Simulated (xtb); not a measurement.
Input for xtb:
```
$ xtb mol.xyz --gfn 2 --opt vtight --json

# file mol.xyz
7

C     -0.00333728    -0.71469908    -0.09356840
S     -0.00464861    -0.06138261     1.60484142
C     -0.04536410     0.72612651    -0.06608473
H     -0.93015324    -1.28660770    -0.34787633
H      0.93379380    -1.26708945    -0.37412172
H      0.86702236     1.28234894    -0.31797368
H     -0.97093534     1.25688464    -0.35752767
```

Question: What does this run give for the total energy at the end of the optimisation, HOMO-LUMO gap?

Answer: 
| Property | Value |
|---|---|
| total energy at the end of the optimisation | -9.5350 Eh |
| HOMO-LUMO gap | 3.69 eV |
